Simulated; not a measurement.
Es2+, 97 electrons, occupied as [Xe] 4f14 5d10 5f11 6s(up 1, down 1) 6p6.

All-electron calculation, scalar-relativistic Kohn-Sham, SCAN, spin-polarised, spherical densities, finite nucleus; open shells are filled with parallel spins first (spin-orbit coupling, left out, can overturn this in heavy ions); meta-GGA in the generalised Kohn-Sham scheme; Fermi nuclear charge, rms radius 5.85 fm (estimated from 0.836 A^(1/3) + 0.57 fm). Program: a radial shooting solver on a logarithmic mesh with Libxc functionals.

Energy parts (eV):
total: -919714.05
kinetic: 1117734.95
electron-nucleus: -2360149.34
Hartree: 337428.70
exchange-correlation: -14728.36

Orbitals (lengths in bohr, moments of r in powers of bohr; r(max) is where P^2 peaks):
orbital  occ.  eigenvalue (eV)    r(max)      <r^2>
1s down     1        -139144.8  0.007062  0.0002113
1s up       1        -139144.8  0.007062  0.0002113
2s up       1        -26828.66   0.04294   0.003123
2s down     1        -26828.63   0.04294   0.003123
2p up       3        -21663.87   0.03756   0.002916
2p down     3        -21663.84   0.03756   0.002916
3s up       1        -6957.215    0.1221    0.02002
3s down     1        -6956.866    0.1221    0.02002
3p up       3        -5542.983    0.1268    0.02218
3p down     3        -5542.575    0.1268    0.02217
3d up       5        -4448.115    0.1042    0.01863
3d down     5        -4447.741    0.1042    0.01862
4s up       1        -1865.054    0.2712    0.09096
4s down     1        -1864.765    0.2713    0.09096
4p up       3        -1403.210    0.2932     0.1083
4p down     3        -1402.961    0.2933     0.1083
4d up       5        -984.1861    0.2958     0.1174
4d down     5        -983.8795    0.2959     0.1174
4f up       7        -559.1297    0.2539     0.1118
4f down     7        -558.6318    0.2539     0.1118
5s up       1        -438.4412    0.5536     0.3745
5s down     1        -436.9092    0.5532     0.3738
5p up       3        -291.6184    0.6197     0.4804
5p down     3        -289.6964    0.6188     0.4801
5d up       5        -148.7651    0.6902     0.6491
5d down     5        -146.7143    0.6890     0.6509
6s up       1         -72.7819     1.168      1.846
6s down     1         -71.9126     1.165      1.846
6p up       3         -39.7696     1.421      2.964
6p down     3         -38.7992     1.425      2.996
5f up       7         -19.8553    0.8483      1.581
5f down     4         -18.1098    0.8520      1.650

The highest occupied level is 5f down at -18.110 eV. The electron density at the nucleus is 1.255e+07 e/bohr^3 (large components only).

The run behind this took 0.41 s of wall time on one thread (processor not recorded).
